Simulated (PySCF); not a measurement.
# Mayer bond orders and bond lengths

Compound: cis-W(AsH3)2(CO)4, C₄H₆As₂O₄W (singlet state).
Cartesian coordinates in Å at the PBE0-D3(BJ)/def2-SVP level; atoms count from 1:
```
atom  x, y, z in Å
W1    -0.4365   -0.0191   -0.4332
As2   -0.4430   -0.1039    2.1758
H3     0.7573    0.3060    3.0117
H4    -0.6987   -1.4152    2.8890
H5    -1.4612    0.7183    2.9372
C6    -0.4577    0.0369   -2.4325
O7    -0.4683    0.0657   -3.5840
As8    2.1666    0.1759   -0.4702
H9     2.8588    1.4129    0.0676
H10    2.9016    0.1236   -1.7928
H11    3.0425   -0.8292    0.2534
C12   -2.4318   -0.1572   -0.4285
O13   -3.5812   -0.2362   -0.4335
C14   -0.5833    2.0277   -0.3596
O15   -0.6720    3.1721   -0.3233
C16   -0.2951   -2.0667   -0.4918
O17   -0.2266   -3.2125   -0.5251
```

Bond orders from the PBE0/pcSseg-1 (def2-TZVP on W) density (PySCF). Geometry: PBE0-D3(BJ)/def2-SVP; no solvent, vibrations or thermal averaging. Atoms past krypton carry effective core potentials; spin–orbit coupling is left out. The calculation is non-relativistic apart from the core potentials, for arsenic too.

Problem. Set the Mayer orders of the bonds beside their lengths.

Solution. 
```csv
bond,length (Å),Mayer order
W1–As2,2.610,0.534
W1–C6,2.000,1.141
W1–As8,2.611,0.529
W1–C12,2.000,1.142
W1–C14,2.053,1.005
W1–C16,2.053,1.005
As2–H3,1.519,0.926
As2–H4,1.514,0.931
As2–H5,1.514,0.929
C6–O7,1.152,2.107
As8–H9,1.516,0.929
As8–H10,1.514,0.930
As8–H11,1.517,0.928
C12–O13,1.152,2.105
C14–O15,1.148,2.149
C16–O17,1.148,2.150
```

Bonds between the same two heavy elements. As–W: all 2 within 0.02 of one another (0.529 to 0.534). C–W: lowest W1–C14 and W1–C16 (1.005, 2.053 Å), highest W1–C12 and W1–C6 (1.142, 2.000 Å). C–O: lowest C12–O13 and C6–O7 (2.105, 1.152 Å), highest C16–O17 and C14–O15 (2.150, 1.148 Å). Bonds named together lie within 0.004.

Problem. Sum the orders of all bonds at each heavy atom with more than one neighbour.

Solution. W1 5.356, As2 3.320, C6 3.248, As8 3.316, C12 3.247, C14 3.154, C16 3.155. Orders between atoms that aren't bonded are not in these sums.

For a closed shell the Mayer order of atoms A and B is Σ (PS)μν (PS)νμ over the basis functions μ on A and ν on B, with P the density and S the overlap matrix.

Cost: the PBE0/pcSseg-1 W:def2-TZVP NMR shielding run behind this (17 atoms in its input) took 80 s on 2 threads of Intel Xeon Platinum 8488C, with a peak memory of 2.4 GiB. The host was shared with other jobs, which can slow a run.
